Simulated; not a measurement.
Computed with an electronic-structure code on PBE0-D4/def2-TZVP structures; ΔE is electronic, products minus reactants. CCSD(T)/CBS is the MP2 limit (def2-TZVPP, def2-QZVPP) plus CCSD(T) − MP2 in def2-TZVPP, frozen cores. Functionals use def2-TZVPP. Each species was taken in one conformer, which may not be the lowest. Close contacts that the SMILES don't draw, and that count in the energies: H···Al 1.82 Å in `[AlH2][SiH2][O][AlH][SiH3]`.

Reaction (redistribution): `[AlH2][O][SiH2][AlH2]` + `[SiH3]C[O][AlH][SiH3]` → `[AlH2][SiH2][O][AlH][SiH3]` + `[AlH2][O]C[SiH3]`

| level | ΔE (kJ/mol) |
| --- | --- |
| r2SCAN-D4 | -68.7 |
| MP2/def2-QZVPP | -53.5 |

**Question.** What does CCSD(T)/CBS give? (Best estimate.)

**Answer.** Computed: -52.2 kJ/mol. The listed levels differ from it by -16.5, -1.3 kJ/mol.

Largest T1 diagnostic among the species: 0.015.

The D4 term adds −12.9 kJ/mol with B3LYP and −6.2 kJ/mol with PBE0; it sums over pairs of atoms, weighted by their polarisabilities, and B3LYP, whose exchange is more repulsive, gets the larger term. In def2-TZVPP, CCSD(T) changes the Hartree–Fock value by −60.5 kJ/mol (the triples alone add −10.1 kJ/mol) and MP2 changes it by −63.1 kJ/mol.

B3LYP here is the variant with VWN-RPA as its local correlation; programs differ in this.

CCSD(T)/CBS has its own doubt, a few kJ/mol and more with outer-core shells, so smaller differences from it don't rank the levels.

Wall times of runs on species here (10 to 14 atoms): PBE0-D4/def2-TZVPP single point (4 runs), 4.2 to 7 s each; MP2/def2-QZVPP single point (4 runs), 26 to 42 s each; PBE0-D4/def2-TZVP relaxation (4 runs), 51 s to 1.9 min each; CCSD(T)/def2-TZVPP single point (4 runs), 6.9 to 18 min each. They ran on 2 to 4 threads of Arm Neoverse V1 or Arm Neoverse V2 (where recorded). Some hosts were shared, so the times are rough. The program was a development build.
